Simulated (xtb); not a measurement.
xtb input (GFN2-xTB):

```bash
xtb mol.xyz --gfn 2 --ohess tight --chrg 0 --uhf 1
```
mol.xyz:
```
6

Si    -1.08790465    -0.04502341    -0.27392382
As     1.12698606    -0.28186094    -0.78338733
H     -1.51157622     1.31643475    -0.44919487
H     -1.44647728    -0.46266739     1.14320373
H      1.35679831    -1.39331199     0.19807726
H      1.54411601     0.75057630     0.14704528
```

Output:

```
-----------------------------------------------------------
     |                   =====================                   |
     |                           x T B                           |
     |                   =====================                   |
     |                         S. Grimme                         |
     |          Mulliken Center for Theoretical Chemistry        |
     |                    University of Bonn                     |
      -----------------------------------------------------------

   xtb is free software: you can redistribute it and/or modify it under
   the terms of the GNU Lesser General Public License as published by
   the Free Software Foundation, either version 3 of the License, or
   (at your option) any later version.

   xtb is distributed in the hope that it will be useful,
   but WITHOUT ANY WARRANTY; without even the implied warranty of
   MERCHANTABILITY or FITNESS FOR A PARTICULAR PURPOSE.  See the
   GNU Lesser General Public License for more details.

   Cite this work as:
   * C. Bannwarth, E. Caldeweyher, S. Ehlert, A. Hansen, P. Pracht,
     J. Seibert, S. Spicher, S. Grimme, WIREs Comput. Mol. Sci., 2020, 11,
     e01493. DOI: 10.1002/wcms.1493

   for GFN2-xTB:
   * C. Bannwarth, S. Ehlert and S. Grimme., J. Chem. Theory Comput., 2019,
     15, 1652-1671. DOI: 10.1021/acs.jctc.8b01176
   for GFN1-xTB:
   * S. Grimme, C. Bannwarth, P. Shushkov, J. Chem. Theory Comput., 2017,
     13, 1989-2009. DOI: 10.1021/acs.jctc.7b00118
   for GFN0-xTB:
   * P. Pracht, E. Caldeweyher, S. Ehlert, S. Grimme, ChemRxiv, 2019, preprint.
     DOI: 10.26434/chemrxiv.8326202.v1
   for GFN-FF:
   * S. Spicher and S. Grimme, Angew. Chem. Int. Ed., 2020, 59, 15665-15673.
     DOI: 10.1002/anie.202004239

   for ALPB and GBSA implicit solvation:
   * S. Ehlert, M. Stahn, S. Spicher, S. Grimme, J. Chem. Theory Comput.,
     2021, 17, 4250-4261. DOI: 10.1021/acs.jctc.1c00471

   for ddCOSMO and CPCM-X implicit solvation:
   * M. Stahn, S. Ehlert, S. Grimme, J. Phys. Chem. A,
     2023, XX, XXXX-XXXX. DOI: 10.1021/acs.jpca.3c04382

   for DFT-D4:
   * E. Caldeweyher, C. Bannwarth and S. Grimme, J. Chem. Phys., 2017,
     147, 034112. DOI: 10.1063/1.4993215
   * E. Caldeweyher, S. Ehlert, A. Hansen, H. Neugebauer, S. Spicher,
     C. Bannwarth and S. Grimme, J. Chem. Phys., 2019, 150, 154122.
     DOI: 10.1063/1.5090222
   * E. Caldeweyher, J.-M. Mewes, S. Ehlert and S. Grimme, Phys. Chem. Chem. Phys.
     2020, 22, 8499-8512. DOI: 10.1039/D0CP00502A

   for sTDA-xTB:
   * S. Grimme and C. Bannwarth, J. Chem. Phys., 2016, 145, 054103.
     DOI: 10.1063/1.4959605

   in the mass-spec context:
   * V. Asgeirsson, C. Bauer and S. Grimme, Chem. Sci., 2017, 8, 4879.
[...]

      molecular mass/u    :      107.0388563
   center of mass at/Å    :        0.7108320       0.2204215       0.0650302
  moments of inertia/u·Å² :        0.8032136E+01   0.1249672E+03   0.1268981E+03
rotational constants/cm⁻¹ :        0.2098773E+01   0.1348965E+00   0.1328439E+00

 * 5 selected distances

     #   Z          #   Z                                           value/Å
     1  14 Si       2  33 As                                      2.3240621 (max)
     1  14 Si       3   1 H                                       1.4742469
     1  14 Si       4   1 H                                       1.4739271 (min)
     2  33 As       5   1 H                                       1.5077376
     2  33 As       6   1 H                                       1.4980862

 * 3 distinct bonds (by element types)

   Z      Z             #   av. dist./Å        max./Å        min./Å
   1 H   14 Si          2     1.4740870     1.4742469     1.4739271
   1 H   33 As          2     1.5029119     1.5077376     1.4980862
  14 Si  33 As          1     2.3240621     2.3240621     2.3240621

           -------------------------------------------------
          |               Frequency Printout                |
           -------------------------------------------------
 projected vibrational frequencies (cm⁻¹)
eigval :       -0.00    -0.00    -0.00     0.00     0.00     0.00
eigval :       30.24   356.25   433.47   448.99   614.51   690.33
eigval :      815.58  1013.95  1858.02  1929.03  2143.06  2149.39
 reduced masses (amu)
   1:  4.18   2: 53.05   3: 37.22   4: 64.05   5: 62.21   6: 34.76   7:  1.73   8: 39.28
   9:  3.25  10:  3.26  11:  3.34  12:  3.03  13:  2.16  14:  1.99  15:  1.92  16:  1.92
  17:  1.73  18:  2.04
 IR intensities (km·mol⁻¹)
   1:  0.67   2:  0.00   3:  0.02   4:  0.00   5:  0.04   6:  0.05   7:  0.51   8:  1.28
   9: 29.83  10: 39.42  11: 54.04  12: 15.64  13:317.21  14:158.02  15:671.60  16:599.45
  17:271.07  18:533.46
 Raman intensities (Ä⁴*amu⁻¹)
   1:  0.00   2:  0.00   3:  0.00   4:  0.00   5:  0.00   6:  0.00   7:  0.00   8:  0.00
Molecule has no symmetry elements
It seems to be the C1 point group
   9:  0.00  10:  0.00  11:  0.00  12:  0.00  13:  0.00  14:  0.00  15:  0.00  16:  0.00
  17:  0.00  18:  0.00
 output can be read by thermo (or use thermo option).
 writing <g98.out> molden fake output.
 recommended (thermochemical) frequency scaling factor: 1.0
           -------------------------------------------------
          |             Thermodynamic Functions             |
           -------------------------------------------------

c1  symmetry found (for desy threshold:  0.10E+00) used in thermo

          ...................................................
          :                      SETUP                      :
          :.................................................:
          :  # frequencies                          12      :
          :  # imaginary freq.                       0      :
          :  linear?                             false      :
          :  only rotor calc.                    false      :
          :  symmetry                               c1      :
          :  rotational number                       1      :
          :  scaling factor                  1.0000000      :
          :  rotor cutoff                   50.0000000 cm⁻¹ :
          :  imag. cutoff                  -20.0000000 cm⁻¹ :
          :.................................................:

    mode    ω/cm⁻¹     T·S(HO)/kcal·mol⁻¹    T·S(FR)/kcal·mol⁻¹   T·S(vib)
   ------------------------------------------------------------------------
       1     30.24    -1.73329 ( 11.80%)    -1.20360 ( 88.20%)    -1.26612
   ------------------------------------------------------------------------

   temp. (K)  partition function   enthalpy   heat capacity  entropy
                                   cal/mol     cal/K/mol   cal/K/mol   J/K/mol
 298.15  VIB   13.0                 1351.968      8.319      8.064
         ROT  0.273E+05              888.752      2.981     23.277
         INT  0.354E+06             2240.721     11.300     31.342
         TR   0.107E+28             1481.254      4.968     39.903
         TOT                        3721.9746    16.2684    71.2443   298.0860

       T/K    H(0)-H(T)+PV         H(T)/Eh          T*S/Eh         G(T)/Eh
   ------------------------------------------------------------------------
    298.15    0.593134E-02    0.343693E-01    0.338504E-01    0.518877E-03
   ------------------------------------------------------------------------

         :::::::::::::::::::::::::::::::::::::::::::::::::::::
         ::                  THERMODYNAMIC                  ::
         :::::::::::::::::::::::::::::::::::::::::::::::::::::
         :: total free energy          -6.076189862815 Eh   ::
         ::.................................................::
         :: total energy               -6.076708739692 Eh   ::
         :: zero point energy           0.028437979006 Eh   ::
         :: G(RRHO) w/o ZPVE           -0.027919102129 Eh   ::
         :: G(RRHO) contrib.            0.000518876877 Eh   ::
         :::::::::::::::::::::::::::::::::::::::::::::::::::::

optimized geometry written to: xtbopt.xyz

           -------------------------------------------------
          | TOTAL ENERGY               -6.076708739692 Eh   |
          | TOTAL ENTHALPY             -6.042339416626 Eh   |
          | TOTAL FREE ENERGY          -6.076189862815 Eh   |
          | GRADIENT NORM               0.000665954315 Eh/α |
          | HOMO-LUMO GAP               2.650195202467 eV   |
           -------------------------------------------------

------------------------------------------------------------------------
------------------------------------------------------------------------
 total:
 SCF:
 ANC optimizer:
Note: The following floating-point exceptions are signalling: IEEE_UNDERFLOW_FLAG IEEE_DENORMAL
normal termination of xtb
 analytical hessian:
```
